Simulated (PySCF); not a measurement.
**Dipole polarisabilities along the 6p block, charge +2**

Calculated with PySCF 2.14 for the ground configurations, without spin-orbit coupling: coupled response for Hartree-Fock and DFT. Mean α in bohr³, C₆ of like pairs in atomic units.

```json
{"species": "Tl²⁺ [Xe] 4f14 5d10 6s1 (aug-cc-pVQZ-PP with one added diffuse shell each of s, p, d, f, g type with ECP60MDF, ECP)", "α UHF": "14.64", "α PBE": "12.13", "α PBE0": "12.51", "C₆ UHF": "86.97", "C₆ PBE": "76.04", "C₆ PBE0": "77.38"}
{"species": "Pb²⁺ [Xe] 4f14 5d10 6s2 (aug-cc-pVQZ-PP with one added diffuse shell each of s, p, d, f, g type with ECP60MDF, ECP)", "α UHF": "15.58", "α PBE": "13.32", "α PBE0": "13.76", "C₆ UHF": "105.3", "C₆ PBE": "90.40", "C₆ PBE0": "93.16"}
{"species": "Bi²⁺ [Xe] 4f14 5d10 6s2 6p1 (aug-cc-pVQZ-PP with one added diffuse shell each of s, p, d, f, g type with ECP60MDF, ECP)", "α UHF": "16.98", "α PBE": "16.05", "α PBE0": "16.12", "C₆ UHF": "124.8", "C₆ PBE": "116.6", "C₆ PBE0": "117.4"}
{"species": "Po²⁺ [Xe] 4f14 5d10 6s2 6p2 (aug-cc-pVQZ-PP with one added diffuse shell each of s, p, d, f, g type with ECP60MDF, ECP)", "α UHF": "16.75", "α PBE": "16.50", "α PBE0": "16.41", "C₆ UHF": "130.6", "C₆ PBE": "127.7", "C₆ PBE0": "127.1"}
{"species": "At²⁺ [Xe] 4f14 5d10 6s2 6p3 (aug-cc-pVQZ-PP with one added diffuse shell each of s, p, d, f, g type with ECP60MDF, ECP)", "α UHF": "15.86", "α PBE": "15.98", "α PBE0": "15.81", "C₆ UHF": "129.2", "C₆ PBE": "129.8", "C₆ PBE0": "128.3"}
{"species": "Rn²⁺ [Xe] 4f14 5d10 6s2 6p4 (aug-cc-pVQZ-PP with one added diffuse shell each of s, p, d, f, g type with ECP60MDF, ECP)", "α UHF": "15.23", "α PBE": "15.51", "α PBE0": "15.32", "C₆ UHF": "128.2", "C₆ PBE": "130.8", "C₆ PBE0": "129.0"}
```
